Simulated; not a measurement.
Species: At LXXXIV. Configuration: [He] (the NIST ground configuration).

All-electron calculation, scalar-relativistic Kohn-Sham, LDA (Slater exchange, VWN5 correlation), spin-polarised, spherical densities, finite nucleus; Fermi nuclear charge, rms radius 5.5391 fm. Program: a radial shooting solver on a logarithmic mesh with Libxc functionals.

Energy parts (Ry):
| part | energy |
|---|---|
| total | -16040.5474 |
| kinetic | 20354.7597 |
| electron-nucleus | -36536.9412 |
| Hartree | 251.0715 |
| exchange-correlation | -109.4373 |

Orbitals (lengths in bohr, moments of r in powers of bohr; <r^-3> diverges for s and p1/2):
orbital  occ.  eigenvalue (Ry)  <r^-3>      <r^2>      <r>
1s          2        -7912.885       -  0.0003222  0.01523

The highest occupied level is 1s at -107660 eV. Summed over all electrons, <r^2> = 0.0006443 bohr^2, which gives a Langevin (diamagnetic) susceptibility term of -0.00051 x 10^-6 cm^3/mol. The electron density at the nucleus is 3.207e+06 e/bohr^3 (large components only). For comparison, the ionisation energy in NIST's Atomic Spectra Database is 107930.0 eV (theoretical). In exact Kohn-Sham theory the highest level is minus the ionisation energy, but local and semilocal functionals leave it too shallow, through self-interaction and a potential that decays too fast; potentials with the right tail come closer.

Beside tabulated values, note that scalar-relativistic runs lack spin-orbit coupling.

Cost: the calculation behind this took 0.04 s on one thread (processor not recorded).
